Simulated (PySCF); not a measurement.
# Indirect couplings

Geometry:
| atom | x (Å) | y (Å) | z (Å) |
| --- | --- | --- | --- |
| Cu1 | 0.022 | -0.001 | -2.084 |
| C2 | 0.019 | -0.006 | -0.235 |
| N3 | 0.016 | -0.009 | 0.928 |
| C4 | 0.010 | -0.014 | 2.335 |
| H5 | -1.026 | -0.037 | 2.702 |
| H6 | 0.506 | 0.892 | 2.712 |
| H7 | 0.545 | -0.900 | 2.706 |
| C8 | 0.022 | 0.002 | -3.962 |
| N9 | 0.020 | 0.003 | -5.127 |

Method: PBE/pcJ-1 (pcSseg-1 on Cu)//PBE0-D3(BJ)/def2-SVP, PySCF 2.14; isolated molecule, single conformer, non-relativistic. Couplings are averaged over pairs made equivalent by symmetry, fast rotation or ring inversion, so a value needn't be that of the named pair in this geometry, while other rotamers aren't included; one pair stands for each set, and the list holds those of at least 1.5 Hz over up to four bonds.

Isotopes: 13C, 1H, 15N.

```tsv
pair	bonds	J (Hz)
C2, N3	1	-30.6
N3, C4	1	-13.9
C4, H5	1	?
C8, N9	1	-5.7
C2, C4	2	?
C2, C8	2	28.7
N3, H5	2	2.4
H5, H6	2	-14.7
C2, H5	3	?
N3, C8	3	-2.0
```

Estimate the withheld couplings, with signs.

## Answers


- 1J(C4,H5) = 138.7 Hz (bond length 1.099 Å)
- 2J(C2,C4) = -2.0 Hz (angle at N3 180°)
- 3J(C2,H5) = 3.3 Hz

Run time: the PBE/pcJ-1 Cu:pcSseg-1 indirect spin-spin coupling run behind this (9 atoms in its input) took 63 s of wall time on one thread of Arm Neoverse N1, with a peak memory of 0.69 GiB. The host was shared with other jobs, which can slow a run.
